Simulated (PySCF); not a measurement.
PySCF input (TPSSh/def2-TZVPD):

```python
from pyscf import gto, scf, dft

mol = gto.M(
    atom='''
    C    -0.06547347   -0.27621392   -0.88274398
    C    -1.20312415   -0.46372147    0.01665988
    Cl   -2.18182911    1.11398697    0.12894635
    C     1.17386005    0.34026456   -0.41121223
    Cl    2.22427000   -0.93494098    0.44326151
    H    -0.14182300   -0.59831085   -1.91212415
    H    -0.90483894   -0.66858765    1.04176552
    H    -1.91268687   -1.20723568   -0.32949217
    H     1.79853440    0.72565892   -1.20956492
    H     1.00774485    1.10271835    0.34566010
    ''',
    basis='def2-tzvpd',
    charge=0,
    spin=1,
    verbose=4,
)

mf = dft.UKS(mol, xc='tpssh').density_fit(auxbasis='def2-universal-jkfit')
mf.grids.level = 3
mf.conv_tol = 1e-9
mf.max_cycle = 100
mf.max_memory = 1500
mf.kernel()
if not mf.converged:
    mf = mf.newton()
    mf.kernel(mf.make_rdm1())
for _ in range(2):
    mo, _, stable, _ = mf.stability(return_status=True)
    if stable:
        break
    mf.kernel(mf.make_rdm1(mo, mf.mo_occ))
mf.analyze()
```

End of the output:

```
Extra cycle  E= -1037.79114794212  delta_E= 2.73e-12  |g|= 2.02e-05  |ddm|= 5.19e-05
converged SCF energy = -1037.79114794212  <S^2> = 0.75708019  2S+1 = 2.0070677
uhf_internal: lowest eigs of H = [0.2682347  0.27175188 0.28460419]
<class 'pyscf.df.df_jk.DFUKS'> wavefunction is stable in the internal stability analysis
**** SCF Summaries ****
Total Energy =                       -1037.791147942116822
Nuclear Repulsion Energy =             253.517083392645446
One-electron Energy =                -1932.152695843283027
Two-electron Energy =                  640.844464508520787
Two-electron Coulomb Energy =          715.544668854789961
DFT Exchange-Correlation Energy =      -74.700204346269217
HOMO-LUMO gap [eV] =                     2.878859773978551
**** MO energy ****
                             alpha | beta                alpha | beta
MO #1   energy= -101.370836968805  | -101.369728272644  occ= 1 | 1
MO #2   energy= -101.370835476932  | -101.36972670818   occ= 1 | 1
MO #3   energy= -10.1878918737753  | -10.1890031200409  occ= 1 | 1
MO #4   energy= -10.1878890791225  | -10.1889999939617  occ= 1 | 1
MO #5   energy= -10.1640505778256  | -10.1499439751927  occ= 1 | 1
MO #6   energy= -9.37184638588983  | -9.37089817478119  occ= 1 | 1
MO #7   energy= -9.37184529713198  | -9.37089692944872  occ= 1 | 1
MO #8   energy= -7.12097415852218  | -7.11822639322555  occ= 1 | 1
MO #9   energy= -7.12097168873736  | -7.11822417953509  occ= 1 | 1
MO #10  energy= -7.11057974704843  | -7.10968188323717  occ= 1 | 1
MO #11  energy= -7.11057603163193  | -7.1096779042828   occ= 1 | 1
MO #12  energy= -7.11016612548948  | -7.109540285178    occ= 1 | 1
MO #13  energy= -7.11016529609347  | -7.10953903779807  occ= 1 | 1
MO #14  energy= -0.857538497229232 | -0.847377045923526 occ= 1 | 1
MO #15  energy= -0.82469496817788  | -0.819814966531265 occ= 1 | 1
MO #16  energy= -0.753939800303392 | -0.737769860272785 occ= 1 | 1
MO #17  energy= -0.675175288496018 | -0.672720776271237 occ= 1 | 1
MO #18  energy= -0.584481135491188 | -0.570600640601    occ= 1 | 1
MO #19  energy= -0.500607687412824 | -0.497155076523864 occ= 1 | 1
MO #20  energy= -0.463745239501563 | -0.457031688389186 occ= 1 | 1
MO #21  energy= -0.431471537474542 | -0.4191143903684   occ= 1 | 1
MO #22  energy= -0.406874051582449 | -0.401192889863089 occ= 1 | 1
MO #23  energy= -0.405361210736794 | -0.400945532618593 occ= 1 | 1
MO #24  energy= -0.388177100776399 | -0.38322329695102  occ= 1 | 1
MO #25  energy= -0.300190674223562 | -0.296458401202452 occ= 1 | 1
MO #26  energy= -0.296862605599555 | -0.293608079375208 occ= 1 | 1
MO #27  energy= -0.295099323193567 | -0.291753724625777 occ= 1 | 1
MO #28  energy= -0.289124234576809 | -0.287078537749561 occ= 1 | 1
MO #29  energy= -0.230349558104251 | -0.124553411893153 occ= 1 | 0
MO #30  energy= -0.0277671336861012 | -0.0229400856120954 occ= 0 | 0
MO #31  energy= 0.000425421113236614 | 0.00366716606401665 occ= 0 | 0
MO #32  energy= 0.00176652389940815 | 0.00827630705103377 occ= 0 | 0
MO #33  energy= 0.0175927315295439 | 0.0199772066124015 occ= 0 | 0
MO #34  energy= 0.0260261793429102 | 0.0307785140303797 occ= 0 | 0
MO #35  energy= 0.0462662077581886 | 0.0488086679757917 occ= 0 | 0
MO #36  energy= 0.0486129594845341 | 0.0515613667610018 occ= 0 | 0
MO #37  energy= 0.0528942207894291 | 0.0543826952096936 occ= 0 | 0
MO #38  energy= 0.0607959611389114 | 0.0631151258079073 occ= 0 | 0
MO #39  energy= 0.0709541468622154 | 0.0735424716010454 occ= 0 | 0
MO #40  energy= 0.0826220965380578 | 0.0846435705088891 occ= 0 | 0
MO #41  energy= 0.0883423844206671 | 0.0894568196690788 occ= 0 | 0
MO #42  energy= 0.0886214501721037 | 0.092198885923668  occ= 0 | 0
MO #43  energy= 0.0969002456837424 | 0.104376036961352  occ= 0 | 0
MO #44  energy= 0.110144035804847  | 0.112283476884479  occ= 0 | 0
MO #45  energy= 0.124304708580416  | 0.125043568423666  occ= 0 | 0
MO #46  energy= 0.145491828570498  | 0.149087582689241  occ= 0 | 0
MO #47  energy= 0.149128932487375  | 0.152977673774369  occ= 0 | 0
MO #48  energy= 0.160911913146348  | 0.165353890060932  occ= 0 | 0
MO #49  energy= 0.167857847540927  | 0.170104329173217  occ= 0 | 0
MO #50  energy= 0.178439692210102  | 0.179240920492406  occ= 0 | 0
MO #51  energy= 0.17965542336211   | 0.181821273169313  occ= 0 | 0
MO #52  energy= 0.192601905395529  | 0.193893611442929  occ= 0 | 0
MO #53  energy= 0.20016592084516   | 0.205178685418169  occ= 0 | 0
MO #54  energy= 0.205417862785746  | 0.213370901914448  occ= 0 | 0
MO #55  energy= 0.217187721095604  | 0.220167359535526  occ= 0 | 0
MO #56  energy= 0.234506784716125  | 0.237357225072741  occ= 0 | 0
MO #57  energy= 0.236897102583177  | 0.239273797071667  occ= 0 | 0
MO #58  energy= 0.238304499154506  | 0.243088284077849  occ= 0 | 0
MO #59  energy= 0.243873996824419  | 0.246920933471364  occ= 0 | 0
MO #60  energy= 0.245584702032042  | 0.247721984148976  occ= 0 | 0
MO #61  energy= 0.248766017900526  | 0.251973040006306  occ= 0 | 0
MO #62  energy= 0.26314341414142   | 0.26735380690337   occ= 0 | 0
MO #63  energy= 0.265666463862046  | 0.268940294179887  occ= 0 | 0
MO #64  energy= 0.278301023165488  | 0.282060304460999  occ= 0 | 0
MO #65  energy= 0.282950820101111  | 0.287519999667389  occ= 0 | 0
MO #66  energy= 0.296059180190908  | 0.299350801634004  occ= 0 | 0
MO #67  energy= 0.300664853906042  | 0.302475689832761  occ= 0 | 0
MO #68  energy= 0.308416095485713  | 0.310493991964335  occ= 0 | 0
MO #69  energy= 0.308487667668247  | 0.313290494922946  occ= 0 | 0
MO #70  energy= 0.313379903721026  | 0.318424753642888  occ= 0 | 0
MO #71  energy= 0.322291246603327  | 0.324488439868808  occ= 0 | 0
MO #72  energy= 0.329853425371754  | 0.338229714392558  occ= 0 | 0
MO #73  energy= 0.333812864444621  | 0.338864376406922  occ= 0 | 0
MO #74  energy= 0.348442339250965  | 0.350074521574426  occ= 0 | 0
MO #75  energy= 0.351582089104896  | 0.356687308784935  occ= 0 | 0
MO #76  energy= 0.371714181906918  | 0.372556448367101  occ= 0 | 0
MO #77  energy= 0.372718824287147  | 0.375142287075236  occ= 0 | 0
MO #78  energy= 0.374980694016037  | 0.377375846693273  occ= 0 | 0
MO #79  energy= 0.379516432889813  | 0.384597149884099  occ= 0 | 0
MO #80  energy= 0.393090481586275  | 0.395031852847346  occ= 0 | 0
MO #81  energy= 0.402064502932957  | 0.405237452805487  occ= 0 | 0
MO #82  energy= 0.405299941372678  | 0.407241343651969  occ= 0 | 0
MO #83  energy= 0.417739272838093  | 0.422912905900061  occ= 0 | 0
MO #84  energy= 0.420382537174065  | 0.425095342684251  occ= 0 | 0
MO #85  energy= 0.428833300714025  | 0.430732235139754  occ= 0 | 0
MO #86  energy= 0.450925621000015  | 0.455711986738315  occ= 0 | 0
MO #87  energy= 0.457564664951532  | 0.459447546576811  occ= 0 | 0
MO #88  energy= 0.459696885571531  | 0.464424171071116  occ= 0 | 0
MO #89  energy= 0.493065345378911  | 0.495993883609517  occ= 0 | 0
MO #90  energy= 0.504915423854114  | 0.506793371990853  occ= 0 | 0
MO #91  energy= 0.518205161969702  | 0.525879008863424  occ= 0 | 0
MO #92  energy= 0.521033268388705  | 0.528719428028236  occ= 0 | 0
MO #93  energy= 0.5286019099695    | 0.536070852159005  occ= 0 | 0
MO #94  energy= 0.562370098300511  | 0.568382206140999  occ= 0 | 0
MO #95  energy= 0.56423886329996   | 0.568603777286866  occ= 0 | 0
MO #96  energy= 0.575902857969615  | 0.579001426783657  occ= 0 | 0
MO #97  energy= 0.584651505627087  | 0.587980312168132  occ= 0 | 0
MO #98  energy= 0.586908536991242  | 0.589175850392329  occ= 0 | 0
MO #99  energy= 0.617856106533005  | 0.621817372734823  occ= 0 | 0
MO #100 energy= 0.625087934708052  | 0.629984677551443  occ= 0 | 0
MO #101 energy= 0.634263794614054  | 0.640561894572631  occ= 0 | 0
MO #102 energy= 0.638633994932347  | 0.642425896096503  occ= 0 | 0
MO #103 energy= 0.643648285866742  | 0.647951662719851  occ= 0 | 0
MO #104 energy= 0.653206327930999  | 0.663203154402483  occ= 0 | 0
[...]
```

It need not be the lowest isomer of its formula.
